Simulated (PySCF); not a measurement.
C4H11N, charge +1, doublet, geometry from GFN2-xTB (a state made from the parent by changing its charge; the spin is typed, not shown lowest), atoms displaced at random by about 0.08 Å a coordinate; B3LYP/6-31G, gradient (PySCF).

PySCF was given this input:
```python
from pyscf import gto, scf, dft

mol = gto.Mole()
mol.atom = '''
    C     2.252818   -0.517976    0.029386
    C     0.791137   -0.395243    0.535343
    N    -0.006001    0.316352   -0.693073
    C    -1.255102    0.511986   -0.589571
    C    -1.971744    0.161032    0.632583
    H     2.454140   -1.231617   -0.831726
    H     2.750548    0.259157   -0.184786
    H     2.884289   -1.016071    0.852366
    H     0.650766    0.258835    1.164825
    H     0.429823   -1.405972    0.828258
    H     0.384967    0.320965   -1.668420
    H    -1.536533    1.457810   -0.872910
    H    -1.759200   -0.006805   -1.322538
    H    -1.569163    0.809089    1.573316
    H    -2.029936   -0.817795    0.909858
    H    -3.062912    0.547749    0.579181
'''
mol.basis = '6-31g'
mol.charge = 1
mol.spin = 1
mol.verbose = 4
mol.build()

mf = dft.UKS(mol)
mf.xc = 'b3lyp'
mf.conv_tol = 1e-11
mf.kernel()
g = mf.nuc_grad_method()
grad = g.kernel()
```

Task: Predict the main parts of the log of this PySCF run.

Result: 
```
PySCF version 2.14.0

[INPUT] verbose = 4
[INPUT] num. atoms = 16
[INPUT] num. electrons = 41
[INPUT] charge = 1
[INPUT] spin (= nelec alpha-beta = 2S) = 1
[INPUT] symmetry False subgroup None
[INPUT] Mole.unit = angstrom
[INPUT] Symbol           X                Y                Z      unit          X                Y                Z       unit  Magmom
[...]
nuclear repulsion = 193.835619557875
number of shells = 47
number of NR pGTOs = 154
number of NR cGTOs = 67
basis = 6-31g
ecp = {}

******** <class 'pyscf.dft.uks.UKS'> ********
method = UKS
initial guess = minao
damping factor = 0
level_shift factor = 0
DIIS = <class 'pyscf.scf.diis.CDIIS'>
diis_start_cycle = 1
diis_space = 8
diis_damp = 0
SCF conv_tol = 1e-11
SCF conv_tol_grad = None
SCF max_cycles = 50
direct_scf = True
direct_scf_tol = 1e-13
number electrons alpha = 21  beta = 20
XC library pyscf.dft.libxc version 7.1.2
    S. Lehtola, C. Steigemann, M. J. T. Oliveira, and M. A. L. Marques,  SoftwareX 7, 1–5 (2018)
XC functionals = b3lyp
    P. J. Stephens, F. J. Devlin, C. F. Chabalowski, and M. J. Frisch,  J. Phys. Chem. 98, 11623 (1994)
radial grids:
    Treutler-Ahlrichs [JCP 102, 346 (1995); DOI:10.1063/1.469408] (M4) radial grids

becke partition: Becke, JCP 88, 2547 (1988); DOI:10.1063/1.454033
pruning grids: <function nwchem_prune>
grids dens level: 3
symmetrized grids: False
atomic radii adjust function: <function treutler_atomic_radii_adjust>
small_rho_cutoff = 0
Set gradient conv threshold to 3.16228e-06
tot grids = 178264
init E= -214.193447031351

cycle= 1 E= -213.284431705656  delta_E= 0.909  |g|= 0.284  |ddm|= 2.38
cycle= 2 E= -213.261612980688  delta_E= 0.0228  |g|= 0.365  |ddm|= 0.714
cycle= 3 E= -213.327975315986  delta_E= -0.0664  |g|= 0.0613  |ddm|= 0.344
cycle= 4 E= -213.329469941019  delta_E= -0.00149  |g|= 0.0212  |ddm|= 0.0643
cycle= 5 E= -213.329740809561  delta_E= -0.000271  |g|= 0.00549  |ddm|= 0.0242
cycle= 6 E= -213.329762637077  delta_E= -2.18e-05  |g|= 0.00198  |ddm|= 0.0098
cycle= 7 E= -213.329765496661  delta_E= -2.86e-06  |g|= 0.000778  |ddm|= 0.00344
cycle= 8 E= -213.329765999984  delta_E= -5.03e-07  |g|= 0.000174  |ddm|= 0.00127
cycle= 9 E= -213.329766024882  delta_E= -2.49e-08  |g|= 8.8e-05  |ddm|= 0.000358
cycle= 10 E= -213.329766029801  delta_E= -4.92e-09  |g|= 2.56e-05  |ddm|= 0.000122
cycle= 11 E= -213.329766030329  delta_E= -5.28e-10  |g|= 9.79e-06  |ddm|= 4.58e-05
cycle= 12 E= -213.329766030399  delta_E= -7e-11  |g|= 4.53e-06  |ddm|= 2.03e-05
cycle= 13 E= -213.32976603041  delta_E= -1.09e-11  |g|= 1.24e-06  |ddm|= 5.68e-06
cycle= 14 E= -213.329766030412  delta_E= -1.88e-12  |g|= 7.55e-07  |ddm|= 2.12e-06
Extra cycle  E= -213.329766030411  delta_E= 6.82e-13  |g|= 9.05e-07  |ddm|= 1.44e-06
converged SCF energy = -213.329766030411  <S^2> = 0.75437287  2S+1 = 2.0043681

******** <class 'pyscf.grad.uks.Gradients'> for <class 'pyscf.dft.uks.UKS'> ********
unit = Eh/Bohr
grid_response = False
--------------- UKS gradients ---------------
         x                y                z
0 C     0.0387431835     0.1579567330    -0.0503598849
1 C    -0.0584673052     0.1141023844     0.1863365792
2 N    -0.1623629359     0.0697728094     0.0011306248
3 C     0.1205922538    -0.0045140108    -0.0367871251
4 C     0.0378095080    -0.1035897206    -0.0737143093
5 H     0.0197092754    -0.0106784821    -0.0152714851
6 H    -0.0633334142    -0.1344358495     0.0301259881
7 H     0.0195755303    -0.0116136105     0.0150647195
8 H     0.0236613759    -0.1307630496    -0.1446260629
9 H     0.0096980770    -0.0150169094     0.0114449541
10 H    -0.0078460929    -0.0028119934    -0.0248065899
11 H     0.0136383455    -0.0647523188     0.0187428157
12 H     0.0290470817     0.0332370074     0.0550170142
13 H     0.0147355080     0.0308846609     0.0368234390
14 H    -0.0033381310     0.0589568826    -0.0125098218
15 H    -0.0318479386     0.0132639892     0.0033819304
----------------------------------------------
```
